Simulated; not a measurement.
Values are calculated unless marked as measured or tabulated.
Species: No. Configuration: [Rn] 5f14 7s2.

Level of theory: Dirac Kohn-Sham, LB94 model potential, spin-unpolarised, spherical densities, finite nucleus; Fermi nuclear charge, rms radius 5.9 fm (estimated from 0.836 A^(1/3) + 0.57 fm) (a radial shooting solver on a logarithmic mesh with Libxc functionals).

Energy parts (hartree):
| part | energy |
|---|---|
| kinetic | 48146.3612 |
| electron-nucleus | -97873.3839 |
| Hartree | 13551.8484 |
(The LB94 potential has no energy functional, so no total or exchange-correlation energy is given.)

Orbitals (lengths in bohr, moments of r in powers of bohr; <r^-3> diverges for s and p1/2; r(90%) holds 90 % of the orbital's charge):
orbital,occ.,eigenvalue (hartree),<r^-3>,<r^2>,r(90%),small-component weight
1s1/2,2,-5509.227,-,0.0001924,0.0218,1.63e-01
2s1/2,2,-1072.689,-,0.002780,0.0763,3.93e-02
2p1/2,2,-1040.846,-,0.001857,0.0653,3.97e-02
2p3/2,4,-800.7863,52040,0.003009,0.0808,3.19e-02
3s1/2,2,-279.6093,-,0.01810,0.185,1.37e-02
3p1/2,2,-264.3991,-,0.01602,0.177,1.37e-02
3p3/2,4,-207.6661,13510,0.02201,0.206,1.14e-02
3d3/2,4,-183.4637,2433,0.01629,0.183,1.13e-02
3d5/2,6,-172.7337,1747,0.01785,0.191,1.08e-02
4s1/2,2,-75.39278,-,0.08250,0.387,5.14e-03
4p1/2,2,-68.21133,-,0.08097,0.386,5.07e-03
4p3/2,4,-52.74910,3748,0.1062,0.441,4.17e-03
4d3/2,4,-41.32160,650.1,0.1028,0.441,3.96e-03
4d5/2,6,-38.60585,452.0,0.1104,0.456,3.76e-03
4f5/2,6,-23.56958,119.0,0.09853,0.446,3.43e-03
4f7/2,8,-22.80262,109.6,0.1020,0.454,3.35e-03
5s1/2,2,-17.51439,-,0.3318,0.768,1.85e-03
5p1/2,2,-14.49428,-,0.3512,0.795,1.75e-03
5p3/2,4,-10.35821,985.8,0.4648,0.914,1.38e-03
5d3/2,4,-5.92759,147.6,0.5572,1.02,1.15e-03
5d5/2,6,-5.32667,99.79,0.6037,1.06,1.07e-03
6s1/2,2,-2.55991,-,1.621,1.72,4.44e-04
6p1/2,2,-1.64933,-,2.018,1.94,3.57e-04
6p3/2,4,-1.02076,135.3,3.025,2.39,2.32e-04
5f5/2,6,-0.46735,14.30,1.308,1.65,5.87e-04
5f7/2,8,-0.38034,12.58,1.435,1.74,5.51e-04
7s1/2,2,-0.28556,-,13.65,5.14,4.94e-05

The highest occupied level is 7s1/2 at -7.770 eV. Summed over all electrons, <r^2> = 78.68 bohr^2, which gives a Langevin (diamagnetic) susceptibility term of -62.3 x 10^-6 cm^3/mol. The density falls to 0.001 e/bohr^3 at r = 4.77 bohr. The electron density at the nucleus is 1.452e+07 e/bohr^3. For comparison, the ionisation energy in NIST's Atomic Spectra Database is 6.626 eV (measured). In exact Kohn-Sham theory the highest level is minus the ionisation energy, but local and semilocal functionals leave it too shallow, through self-interaction and a potential that decays too fast; potentials with the right tail come closer.

The calculation behind this took 4.5 s (wall time) on one thread (processor not recorded).
